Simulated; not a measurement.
Consider the substitution at a C–C bond: `CCO[Si](O)(O)O` + `OB(O)S` → `COB(O)S` + `CO[Si](O)(O)O`.

Computed with an electronic-structure code on PBE0-D4/def2-TZVP structures; ΔE is electronic, products minus reactants. CCSD(T)/CBS is the MP2 limit (def2-TZVPP, def2-QZVPP) plus CCSD(T) − MP2 in def2-TZVPP, frozen cores. This one scheme is used for every species. DFT in def2-TZVPP. Each species was taken in one conformer, which may not be the lowest.

(1) Is it downhill or uphill in electronic energy at CCSD(T)/CBS, and by how much? (Estimate.)

(2) What do these levels give: PBE-D4, PBE0-D4, PBE, r2SCAN, MP2/def2-TZVPP, SCS-MP2/def2-TZVPP, CCSD/def2-TZVPP, CCSD(T)/def2-TZVPP, HF/def2-QZVPP, MP2/def2-QZVPP, SCS-MP2/def2-QZVPP, CCSD/CBS(def2)? (An estimate is asked.)

Largest T1 diagnostic among the species: 0.012.

Answers

(1) The calculation gave: Uphill: ΔE = +68.1 kJ/mol.

(2) The program gave: PBE-D4 64.8, PBE0-D4 67.3, PBE 64.1, r2SCAN 65.4, MP2/def2-TZVPP 70.0, SCS-MP2/def2-TZVPP 65.4, CCSD/def2-TZVPP 67.1, CCSD(T)/def2-TZVPP 67.0, HF/def2-QZVPP 61.1, MP2/def2-QZVPP 70.4, SCS-MP2/def2-QZVPP 66.1, CCSD/CBS(def2) 68.2 kJ/mol.

In def2-TZVPP, CCSD(T) changes the Hartree–Fock value by +5.6 kJ/mol (the triples alone add −0.1 kJ/mol) and MP2 changes it by +8.5 kJ/mol.

Wall times of runs on species here (7 to 15 atoms): PBE-D4/def2-TZVPP single point (4 runs), 2.4 to 3.4 s each on 2 to 4 threads, plus one NVIDIA H100 GPU for one of the runs; PBE0-D4/def2-TZVP vibrational analysis (2 runs), 88 s to 3.2 min each on 2 to 4 threads. They ran on AMD EPYC 7R13 or Arm Neoverse V2 (where recorded). Some hosts and some GPUs were shared, and the program was a development build.
